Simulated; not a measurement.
All-electron atom: neutral meitnerium in [Rn] 5f14 6d7 7s2 (a chosen configuration; the ground configuration is not known). Method: scalar-relativistic Kohn-Sham, exchange-only r2SCAN, spin-polarised, spherical densities, finite nucleus; open shells are filled with parallel spins first (spin-orbit coupling, left out, can overturn this in heavy ions); meta-GGA in the generalised Kohn-Sham scheme; Fermi nuclear charge, rms radius 6.02 fm (estimated from 0.836 A^(1/3) + 0.57 fm); computed with a radial shooting solver on a logarithmic mesh with Libxc functionals.

Radial electron density D(r) = 4 pi r^2 rho(r):

```
   r/bohr * D(r) (the largest magnitude, 227, reaches the edge; | marks zero)
 0.000631 |        *
0.0007405 |         *
 0.000869 |           *
 0.001012 |             *
 0.001187 |                *
 0.001393 |                  *
 0.001622 |                     *
 0.001903 |                        *
 0.002233 |                           *
   0.0026 |                              *
 0.003051 |                                  *
 0.003581 |                                    *
 0.004168 |                                      *
 0.004892 |                                        *
  0.00574 |                                        *
 0.006683 |                                        *
 0.007842 |                                      *
 0.009203 |                                    *
  0.01071 |                                   *
  0.01257 |                                  *
  0.01475 |                                  *
  0.01718 |                                     *
  0.02016 |                                          *
  0.02365 |                                               *
  0.02754 |                                                    *
  0.03232 |                                                      *
  0.03792 |                                                    *
  0.04415 |                                                *
  0.05181 |                                           *
   0.0608 |                                           *
  0.07078 |                                              *
  0.08306 |                                                    *
  0.09747 |                                                     *
   0.1135 |                                                 *
   0.1332 |                                         *
   0.1563 |                                    *
   0.1819 |                                     *
   0.2135 |                                         *
   0.2505 |                                       *
   0.2916 |                              *
   0.3422 |                    *
   0.4016 |                *
   0.4676 |                *
   0.5487 |                *
   0.6439 |              *
   0.7496 |          *
   0.8797 |       *
    1.032 |     *
    1.202 |   *
     1.41 |  *
    1.655 | *
    1.927 |*
    2.261 |*
    2.653 |*
    3.089 *
    3.625 *
    4.254 *
    4.952 *
    5.811 *
    6.819 *
    7.939 *
    9.316 *
```

D(r) has 5 maxima, at r = 0.00569, 0.0326, 0.0944, 0.222, 0.515 bohr, and minima at 0.0129, 0.0579, 0.161, 0.428 bohr, inside which lie 1.78, 10.60, 30.31, 62.83 electrons.

The calculation behind this took 0.35 s of wall time on one thread (processor not recorded).
